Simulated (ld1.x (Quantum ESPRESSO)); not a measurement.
**Logarithmic derivatives: scandium, PAW**

- Element: Sc (Z = 21)
- Generator: ld1.x (Quantum ESPRESSO) 7.5
- Type: PAW
- Functional: BLYP
- Relativity: fully relativistic
- Frozen core: [Ar]
- Valence charge: 3
- Reference configuration: 3d1 4s1 4p1
- Partial waves: 4s (bound): rcut 2.65, rcutus 3.60 bohr; 4s channel at 1.35 Ry: rcut 2.65, rcutus 3.60 bohr; 4p (bound): rcut 3.10, rcutus 3.65 bohr; 4p channel at 4.45 Ry: rcut 3.10, rcutus 3.65 bohr; 3d (bound): rcut 2.50, rcutus 2.75 bohr; 3d channel at 3.85 Ry: rcut 2.50, rcutus 2.75 bohr
- Local potential: all-electron potential smoothed inside 3.50 bohr (lloc = -1)
- Core correction: Bessel-smoothed model core inside 2.10 bohr
- Augmentation charge: BG, radius 2.25 bohr

Open shells are filled in proportion to 2j + 1 (rel_dist='average').

The phase is arctan(r·u′/u) with u = r·R(r), unwrapped; energies in Ry, scanned from -2 to 5 Ry. A pole is an energy at which the radial function vanishes at the test radius. The pseudo phase is shifted by a multiple of π to meet the all-electron one at the reference energy, and phase errors are pseudo minus all-electron; the curves can meet again beyond the range given. Levels narrower than the energy grid can be missing from the lists of poles.

| channel | radius (bohr) | reference energy (Ry) | poles, all-electron | poles, pseudo | unbroken range about the reference energy with phases within 0.05 rad | phase error 1 Ry above the reference energy (rad) |
| --- | --- | --- | --- | --- | --- | --- |
| s | 3.95 | -0.35 | 0.20, 3.58 | 0.20, 3.14, 4.41 | below 3.2 | -0.001 |
| p1/2 | 3.95 | -0.14 | 0.72, 4.16 | 0.67, 4.14 | below 1.3 | -0.023 |
| p3/2 | 3.95 | -0.14 | 0.73, 4.18 | 0.68, 4.17 | below 1.3 | -0.023 |
| d3/2 | 3.95 | -0.32 | -0.25, 1.70 | -0.25, 1.89 | below 0.2 | +0.537 |
| d5/2 | 3.95 | -0.31 | -0.25, 1.70 | -0.25, 1.89 | below 0.2 | +0.533 |

The ghost test of this file was not conclusive.

Phases in the d5/2 channel:

```tsv
E (Ry)	all-electron	pseudo
-2.00	1.390	1.390
-1.52	1.362	1.363
-1.04	1.313	1.315
-0.56	1.159	1.167
-0.08	-1.824	-1.808
0.40	-2.373	-2.216
0.88	-4.240	-3.961
1.36	-4.617	-4.548
1.84	-4.743	-4.701
2.32	-4.849	-4.809
2.80	-5.072	-5.000
3.28	-6.819	-6.663
3.76	-7.629	-7.629
4.24	-7.762	-7.760
4.72	-7.824	-7.817
```

The calculation behind this took 1.4 s on one thread (processor not recorded).
